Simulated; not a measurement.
Consider the redistribution: `B[CH2][SnH2][Cl]` + `[OH][AlH][SH]` → `[SH][SnH2][Cl]` + `B[CH2][AlH][OH]`.

Computed with an electronic-structure code on PBE0-D4/def2-TZVP structures; ΔE is electronic, products minus reactants. CBS: MP2 limit from def2 TZ/QZ plus the TZ coupled-cluster correction, frozen cores. DFT in def2-TZVPP. Elements past krypton have def2 core potentials. For Sn outer-core shells are correlated without core-valence functions, which leaves a few kJ/mol of doubt a bond. Each species was taken in one conformer, which may not be the lowest.

| level | ΔE (kJ/mol) |
| --- | --- |
| r2SCAN-D4 | 25.4 |
| CCSD(T)/def2-TZVPP | 34.4 |

What does CCSD(T)/CBS give? (Best estimate.)

The calculation gave: +33.0 kJ/mol. The listed levels differ from it by -7.6, 1.4 kJ/mol.

Largest T1 diagnostic among the species: 0.013.

In def2-TZVPP, CCSD(T) changes the Hartree–Fock value by +4.9 kJ/mol (the triples alone add +0.1 kJ/mol) and MP2 changes it by +7.0 kJ/mol.

CCSD(T)/CBS has its own doubt, a few kJ/mol and more with outer-core shells, so smaller differences from it don't rank the levels.

Wall times of runs on species here (6 to 10 atoms): PBE0-D4/def2-TZVPP single point (4 runs), 1.9 to 3.1 s each on 2 to 4 threads; PBE0-D4/def2-TZVP vibrational analysis (3 runs), 43 s to 1.9 min each on 2 threads. They ran on Arm Neoverse V1 or Arm Neoverse V2 (where recorded). Some hosts were shared, so the times are rough. The program was a development build.
